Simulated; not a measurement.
Reactions of `[SiH3][O][Sn][O][SiH3]`.

Gas-phase electronic energies from the program, PBE0-D4/def2-TZVP geometries. CCSD(T)/CBS is the MP2 limit (def2-TZVPP, def2-QZVPP) plus CCSD(T) − MP2 in def2-TZVPP, frozen cores. This one scheme is used for every species. Double bonds are as drawn, so ΔE can hold a change between cis and trans. DFT in def2-TZVPP. B3LYP here is the variant with VWN-RPA as its local correlation; programs differ in this. def2 core potentials past Kr. For Br, Sn outer-core shells are correlated without core-valence functions, which leaves a few kJ/mol of doubt a bond. Scalar relativity is left out up to krypton. One conformer a species, not always the lowest.

```tsv
reaction	CCSD(T)/CBS(def2) (kJ/mol)
`[SiH3][O][Sn][O][SiH3]` + `O[Si](O)(O)F` → `O[Si](O)(F)O[SiH3]` + `[OH][Sn][O][SiH3]`	0
`[SiH3][O][Sn][O][SiH3]` + `N=C(O)CO` → `OC/C(O)=N\[SiH3]` + `[OH][Sn][O][SiH3]`	57
`[SiH3][O][Sn][O][SiH3]` + `O[BH][AlH2]` → `[AlH2][BH]O[SiH3]` + `[OH][Sn][O][SiH3]`	?
`[SiH3][O][Sn][O][SiH3]` + `N[SiH2][SiH3]` → `[NH2][Sn][O][SiH3]` + `[SiH3]O[SiH2][SiH3]`	-8
`[SiH3][O][Sn][O][SiH3]` + `[OH][Al]([F])[F]` → `[F][Al]([F])[O][SiH3]` + `[OH][Sn][O][SiH3]`	-2
`[SiH3][O][Sn][O][SiH3]` + `C[CH2][AlH][OH]` → `C[CH2][AlH][O][SiH3]` + `[OH][Sn][O][SiH3]`	-5
`[SiH3][O][Sn][O][SiH3]` + `OBS` → `[SiH3]OBS` + `[OH][Sn][O][SiH3]`	?
`[SiH3][O][Sn][O][SiH3]` + `NCCO` → `OCCN[SiH3]` + `[OH][Sn][O][SiH3]`	60
`[SiH3][O][Sn][O][SiH3]` + `CO[SiH](N)O` → `CO[Si](N)(O)[SiH3]` + `[OH][Sn][O][SiH3]`	?
`[SiH3][O][Sn][O][SiH3]` + `F/C=C/Br` → `[F][Sn][O][SiH3]` + `[SiH3]O/C=C\Br`	-36
```

Fill in the missing values. (An estimate is asked.)

Computed: `[SiH3][O][Sn][O][SiH3]` + `O[BH][AlH2]` → `[AlH2][BH]O[SiH3]` + `[OH][Sn][O][SiH3]`: +24.0 kJ/mol; `[SiH3][O][Sn][O][SiH3]` + `OBS` → `[SiH3]OBS` + `[OH][Sn][O][SiH3]`: +21.0 kJ/mol; `[SiH3][O][Sn][O][SiH3]` + `CO[SiH](N)O` → `CO[Si](N)(O)[SiH3]` + `[OH][Sn][O][SiH3]`: +112.1 kJ/mol.

Largest T1 diagnostic: 0.016, for `[OH][Sn][O][SiH3]`.

Wall times of runs on species here (5 to 15 atoms): PBE0-D4/def2-TZVPP single point (24 runs), 0.7 to 8 s each on 2 to 4 threads, plus one NVIDIA H100 GPU for 3 of the runs; PBE0-D4/def2-TZVP vibrational analysis (18 runs), 17 s to 4.9 min each on 2 to 4 threads, plus one NVIDIA H100 GPU for one of the runs. They ran on various AMD EPYC, Arm Neoverse and Intel Xeon processors (where recorded). Some hosts and some GPUs were shared with other jobs. The program was a development build.
